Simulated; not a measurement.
**Ligand exchange: GaH2(OH) + SiH2(CH3)(OH) → GaH(OH)2 + SiH3(CH3)**

Species: GaH2(OH), singlet; SiH2(CH3)(OH), singlet; GaH(OH)2, singlet; SiH3(CH3) (methylsilane), singlet. The partners trade H for OH: Ga–H and Si–OH bonds give way to Ga–OH and Si–H.

Shapes, held fixed at every level: PBE0-D4/def2-TZVP. Flexible molecules stand in one conformer, not always the lowest. Programs: an electronic-structure code. The zero-point and thermal change to 298 K, harmonic and unscaled (PBE0-D4/def2-TZVP), is +1.6 kJ/mol.

Problem. Estimate ΔH(298 K) of this reaction.

Solution. The highest level, CCSD(T)/def2-TZVPP, gives ΔH(298 K) = +21.5 kJ/mol; the levels span +21.5 to +30.4. The column of differences is taken from that level and isn't an error. No measured value is set beside it here. Relativity is left out for Ga. Outer-core shells of Ga are correlated in most correlated rows, in sets that cover them unevenly. Core time is wall time times threads, on shared x86 and Arm servers, and rough.

```
               level                   kind  ΔH(298 K) (kJ/mol)  less CCSD(T)/def2-TZVPP core time (sum over the molecules)
    SPW92/def2-TZVPP                    LDA               +26.0                     +4.5                              9.5 s
   PBE-D4/def2-TZVPP                    GGA               +21.8                     +0.3                               20 s
r2SCAN-D4/def2-TZVPP               meta-GGA               +25.3                     +3.8                               34 s
 B3LYP-D4/def2-TZVPP          global hybrid               +26.8                     +5.3                               26 s
 BHLYP-D4/def2-TZVPP          global hybrid               +30.4                     +8.9                               23 s
  PBE0-D4/def2-TZVPP          global hybrid               +25.5                     +4.0                               18 s
   B2PLYP/def2-TZVPP          double hybrid               +24.0                     +2.5                               27 s
  CCSD(T)/def2-TZVPP  coupled cluster or CI               +21.5                      0.0                            3.7 min
```

Timing: 36 timed runs behind this (inputs of 5 to 9 atoms) took 0.4 s to 2.1 min of wall time each (median 2.4 s), on 2 to 4 threads of Arm Neoverse V1 or Arm Neoverse V2 (where recorded). Among them: BHLYP-D4/def2-TZVPP single point (4 runs), 0.7 to 6.5 s each; PBE-D4/def2-TZVPP single point (4 runs), 0.75 to 4.2 s each; PBE0-D4/def2-TZVPP single point (4 runs), 0.7 to 2.6 s each; r2SCAN-D4/def2-TZVPP single point (4 runs), 1.4 to 7.5 s each; CCSD(T)/def2-TZVPP single point (4 runs), 3.9 to 56 s each; PBE0-D4/def2-TZVP vibrational analysis (4 runs), 18 s to 2.1 min each. This isn't a like-for-like benchmark. Some hosts were shared, so the times are rough. The program was a development build.
